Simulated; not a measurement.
## Energy profile

The step: CH₅BO₂ ([CH3][B]([OH])[OH]) + HF → BH₂O₂F ([OH][B]([OH])[F]) + CH₄; bonds formed: B1–F6, C2–H5; bonds broken: B1–C2, H5–F6 (atoms numbered as in the saddle structure below).

B1  (-0.347, 0.076, -0.462)
C2  (0.496, -0.033, 1.096)
O3  (-0.773, -1.120, -0.990)
O4  (-1.186, 1.156, -0.440)
H5  (1.066, 0.334, -0.086)
F6  (1.121, 0.490, -1.250)
H7  (-0.480, -0.184, 1.559)
H8  (1.097, -0.921, 1.292)
H9  (0.923, 0.842, 1.593)
H10  (-0.068, -1.740, -1.181)
H11  (-1.849, 1.099, -1.132)
(Å)

Electronic energies by CCSD(T) at an estimated basis limit (MP2 extrapolated from triple and quadruple zeta, plus CCSD(T) − MP2 in triple zeta), on PBE0-D4/def2-TZVP structures; CH6BFO2, singlet; no counterpoise correction. Computed with an electronic-structure code (basis: def2-TZVPP and def2-QZVPP); correlated methods freeze the cores. Extrapolation: Hartree–Fock as exp(−7.88 √X), correlation as X^−2.97.

Q: Give the profile in eV, counted from the separated reactants. (Judge from chemistry; the value comes from the calculation.)

A: By the calculation:
```json
{"point": "separated: CH5BO2 (linked as [CH3][B]([OH])[OH]; B1, C2, O3, O4, H7, H8, H9, H10, H11; singlet) + HF (H5, F6; singlet)", "eV": "0.000"}
{"point": "start structure", "eV": "-0.385"}
{"point": "saddle", "eV": "1.582"}
{"point": "end structure", "eV": "-1.455"}
{"point": "separated: BH2O2F (linked as [OH][B]([OH])[F]; B1, O3, O4, F6, H10, H11; singlet) + CH4 (C2, H5, H7, H8, H9; singlet)", "eV": "-1.405"}
```

The T1 diagnostic stays at or below 0.013. The start structure is not quite a true minimum (one mode of 33i cm⁻¹). The end structure is not quite a true minimum (one mode of 39i cm⁻¹).

For scale, one of the runs: CCSD(T)/def2-TZVPP, 239 basis functions, launched by `dft run in.yaml --threads 4 --pin off --events-out ev --progress --plain --max-ram 9574MiB`. The run took 92 s on 4 CPU threads of an Intel Xeon Platinum 8259CL (shared host), with 5 GiB of host memory at its peak.
